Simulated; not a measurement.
Polarisability of the radium ion Ra2+, [Rn], at imaginary frequency. Calculated with a radial shooting solver on a logarithmic mesh with Libxc functionals: scalar-relativistic Kohn-Sham, LB94 model potential, spin-unpolarised, spherical densities, finite nucleus; Fermi nuclear charge, rms radius 5.7211 fm. Response by self-consistent Sternheimer equations with the Hartree and adiabatic LDA kernel, the relativistic mass of each level held fixed and spin-orbit coupling left out.

| w (hartree) | alpha1(iw) (bohr^3) | alpha2(iw) (bohr^5) |
|---|---|---|
| 0.00266 | 13.64 | 66.21 |
| 0.0143 | 13.64 | 66.19 |
| 0.0360 | 13.61 | 66.10 |
| 0.0697 | 13.53 | 65.80 |
| 0.118 | 13.34 | 65.05 |
| 0.186 | 12.92 | 63.42 |
| 0.280 | 12.12 | 60.24 |
| 0.413 | 10.76 | 54.63 |
| 0.605 | 8.789 | 45.95 |
| 0.892 | 6.426 | 34.61 |
| 1.35 | 4.158 | 22.59 |
| 2.12 | 2.388 | 12.37 |
| 3.59 | 1.186 | 5.466 |
| 6.94 | 0.4500 | 1.782 |
| 17.5 | 0.1050 | 0.3252 |

Static values: alpha1 = 13.64 bohr^3 (2.021 angstrom^3; uncoupled 23.24), alpha2 = 66.21 bohr^5, alpha3 = 625.8 bohr^7. C6 = 121.7, C8 = 3081, triple-dipole C9 = 1185 atomic units. One-pole (London) frequency 4 C6 / (3 alpha1^2) = 0.872 hartree, against 1.270 for minus the highest occupied eigenvalue.

Cost: the calculation behind this took 0.72 s on one thread (processor not recorded).
